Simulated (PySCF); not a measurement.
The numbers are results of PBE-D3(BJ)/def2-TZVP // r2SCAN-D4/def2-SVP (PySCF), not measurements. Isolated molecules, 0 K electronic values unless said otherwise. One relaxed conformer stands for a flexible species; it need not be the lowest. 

Reference species: [Hf(N(CH3)2)2(H)2] (neutral, multiplicity 1).

The mean distance from the central atom to its bonded neighbours is 2.404 Å. The HOMO–LUMO gap comes out as 3.81 eV and the coordination number comes out as 7. The charge on the central atom (Mulliken) is 0.63 e.

After one change: the mean distance from the central atom to its bonded neighbours goes up by 0.140 Å; the HOMO–LUMO gap rises by 0.18 eV; the coordination number rises by 1; the charge on the central atom (Mulliken) goes up by 0.08 e.

Q: What was changed between the two runs? The new species is one of these.
A) [Hf(H)4]
B) [Hf(N(CH3)2)(H)3]
C) [Hf(N(CH3)2)4]

A: C, [Hf(N(CH3)2)4]
